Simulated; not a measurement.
Reactions of `N[SiH2]NCO`.

Computed with an electronic-structure code on PBE0-D4/def2-TZVP structures; ΔE is electronic, products minus reactants. CCSD(T)/CBS is the MP2 limit (def2-TZVPP, def2-QZVPP) plus CCSD(T) − MP2 in def2-TZVPP, frozen cores. This one scheme is used for every species. For Br, Ge, Se outer-core shells are correlated without core-valence functions, which leaves a few kJ/mol of doubt a bond. Scalar relativity is left out up to krypton. Each species was taken in one conformer, which may not be the lowest.

(1) Order these by ΔE at CCSD(T)/CBS, lowest first. (An estimate is asked.)
A. `N[SiH2]NCO` + `CBC=[Se]` → `N[SiH2]C=[Se]` + `CBNCO`
B. `N[SiH2]NCO` + `CC(O)(S)S` → `OCN[SiH2]O` + `CC(N)(S)S`
C. `N[SiH2]NCO` + `C[SiH2]B(O)Cl` → `N[SiH2]B(O)Cl` + `C[SiH2]NCO`
D. `N[SiH2]NCO` + `C=C=C` → `C=C=CCO` + `N[SiH2]N`
E. `N[SiH2]NCO` + `[OH][GeH2][Br]` → `OCN[SiH2]Br` + `[NH2][GeH2][OH]`

Largest T1 diagnostic: 0.018, for `CBC=[Se]`.

Answers

(1) A (-63.6 kJ/mol), B (-52.6 kJ/mol), D (-18.6 kJ/mol), C (+16.0 kJ/mol), E (+37.6 kJ/mol).

Wall-clock times of runs on species here: CCSD(T)/def2-TZVPP single point (16 runs), 3.8 s to 5.4 min each. They ran on 2 to 4 threads of various AMD EPYC, Arm Neoverse and Intel Xeon processors (where recorded), plus one NVIDIA H100 GPU for 2 of the runs. Some shared hosts and GPUs; development build.
